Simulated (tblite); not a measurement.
Species: C6H15PSe.
SMILES with atom numbers: `[CH3:1][CH2:2][CH2:3][P@@H:4](=[Se:5])[CH:6]([CH3:7])[CH3:8]` (hydrogens: H9, H10, H11 on C1; H12, H13 on C2; H14, H15 on C3; H16 on P4; H17 on C6; H18, H19, H20 on C7; H21, H22, H23 on C8)

Computed with GFN2-xTB (tblite), gas phase: L-BFGS steps from a force-field or distance-geometry start until the largest atomic force falls under 0.01 eV/Å.

Step 14: E = -713.4475 eV
```
atom  x, y, z in Å  |  force x, y, z in eV/Å
C1      3.2766   -0.4856   -0.4004    0.064   0.020  -0.039
C2      1.7612   -0.4451   -0.2028   -0.056  -0.089   0.015
C3      1.3423    0.8204    0.5314   -0.021   0.069   0.067
P4     -0.4790    1.1303    0.6589    0.019   0.183   0.122
Se5    -1.0613    2.8796   -0.3034   -0.043   0.011  -0.013
C6     -1.4979   -0.3779    0.2751    0.040   0.020  -0.012
C7     -1.5544   -0.5767   -1.2389   -0.007  -0.035  -0.106
C8     -2.8759   -0.1202    0.8730   -0.079   0.015   0.014
H9      3.5459   -0.1727   -1.4039    0.026   0.092  -0.027
H10     3.6703   -1.4851   -0.2491   -0.017  -0.085  -0.016
H11     3.7691    0.1774    0.3047    0.060  -0.004   0.051
H12     1.4404   -1.3198    0.3611   -0.037  -0.057   0.099
H13     1.2580   -0.4762   -1.1657   -0.014  -0.044  -0.144
H14     1.7498    1.6965    0.0172   -0.020   0.007  -0.009
H15     1.7287    0.8156    1.5547    0.059   0.007   0.008
H16    -0.6501    1.1712    2.0513    0.001   0.006  -0.023
H17    -1.0294   -1.2218    0.7903   -0.006  -0.063  -0.056
H18    -1.1091    0.2854   -1.7391   -0.031   0.025  -0.064
H19    -2.5829   -0.6446   -1.5832   -0.041  -0.028   0.031
H20    -1.0355   -1.4697   -1.5750    0.074  -0.050   0.091
H21    -3.4180    0.6025    0.2662    0.030   0.060   0.023
H22    -3.4591   -1.0372    0.9179    0.000  -0.039  -0.051
H23    -2.7944    0.2808    1.8837    0.001  -0.018   0.040
```

Step 15: E = -713.4520 eV
```
atom  x, y, z in Å  |  force x, y, z in eV/Å
C1      3.2792   -0.4873   -0.4029    0.025   0.025   0.002
C2      1.7621   -0.4436   -0.2014   -0.029  -0.103  -0.022
C3      1.3394    0.8239    0.5303    0.036   0.008   0.036
P4     -0.4808    1.1356    0.6596    0.015   0.134   0.096
Se5    -1.0632    2.8851   -0.2995   -0.050   0.029  -0.023
C6     -1.4969   -0.3738    0.2744   -0.049  -0.010  -0.043
C7     -1.5548   -0.5779   -1.2396    0.007  -0.025  -0.091
C8     -2.8781   -0.1190    0.8719   -0.046   0.006   0.035
H9      3.5454   -0.1676   -1.4071    0.028   0.050   0.045
H10     3.6682   -1.4910   -0.2517   -0.031  -0.006  -0.059
H11     3.7720    0.1712    0.3072    0.065  -0.013   0.024
H12     1.4441   -1.3177    0.3652   -0.046  -0.048   0.090
H13     1.2641   -0.4805   -1.1675   -0.040  -0.036  -0.111
H14     1.7526    1.6972    0.0162   -0.035   0.020   0.001
H15     1.7226    0.8151    1.5544    0.074   0.025   0.019
H16    -0.6529    1.1706    2.0514    0.007   0.014  -0.011
H17    -1.0285   -1.2215    0.7860   -0.025  -0.013  -0.048
H18    -1.1121    0.2836   -1.7438   -0.022   0.016  -0.060
H19    -2.5828   -0.6505   -1.5870   -0.011  -0.038   0.057
H20    -1.0296   -1.4718   -1.5643    0.054  -0.031   0.054
H21    -3.4241    0.6098    0.2729    0.077   0.012   0.035
H22    -3.4609   -1.0381    0.9139    0.026   0.008  -0.058
H23    -2.7899    0.2753    1.8852   -0.029  -0.022   0.033
```

Task: Estimate the geometry and energy of step 16. (The exact step hangs on the optimiser's Hessian estimate; all steps are aligned on step 15, rigid shifts and turns removed.)

Result: E = -713.4551 eV, largest force 0.105 eV/Å
```
atom  x, y, z in Å  |  force x, y, z in eV/Å
C1      3.2812   -0.4881   -0.4045   -0.020   0.016   0.034
C2      1.7619   -0.4442   -0.2010   -0.007  -0.072  -0.036
C3      1.3379    0.8263    0.5302    0.062  -0.046  -0.001
P4     -0.4817    1.1414    0.6618    0.003   0.045   0.033
Se5    -1.0655    2.8893   -0.2975   -0.052   0.043  -0.024
C6     -1.4968   -0.3709    0.2733   -0.081  -0.008  -0.048
C7     -1.5548   -0.5790   -1.2416    0.016  -0.007  -0.039
C8     -2.8800   -0.1181    0.8717    0.006  -0.003   0.033
H9      3.5457   -0.1630   -1.4086    0.027   0.023   0.089
H10     3.6662   -1.4952   -0.2545   -0.034   0.048  -0.087
H11     3.7751    0.1668    0.3094    0.053  -0.029   0.002
H12     1.4455   -1.3174    0.3697   -0.042  -0.022   0.058
H13     1.2676   -0.4841   -1.1706   -0.041  -0.034  -0.043
H14     1.7539    1.6981    0.0156   -0.039   0.019   0.008
H15     1.7203    0.8151    1.5545    0.080   0.032   0.015
H16    -0.6547    1.1705    2.0516    0.007   0.024   0.021
H17    -1.0283   -1.2218    0.7821   -0.038   0.032  -0.044
H18    -1.1147    0.2826   -1.7481   -0.019  -0.001  -0.056
H19    -2.5832   -0.6551   -1.5884    0.012  -0.049   0.061
H20    -1.0245   -1.4740   -1.5561    0.032  -0.007   0.022
H21    -3.4267    0.6150    0.2778    0.091  -0.010   0.037
H22    -3.4617   -1.0387    0.9101    0.032   0.035  -0.058
H23    -2.7875    0.2712    1.8869   -0.046  -0.028   0.026
```

The energy changes by -0.0032 eV. The first-order estimate −F·Δx gives -0.0044 eV and the mean of the old and new forces, exact on a quadratic surface, -0.0031 eV. The step makes an angle of 60° with the force vector and moves no atom by more than 0.010 Å.

What follows is the cost of the whole relaxation. The run took 1.7 s of wall time on an Arm Neoverse V1 with one thread, no GPU, shared host with 32 logical CPUs at a one-minute load of 7.7.
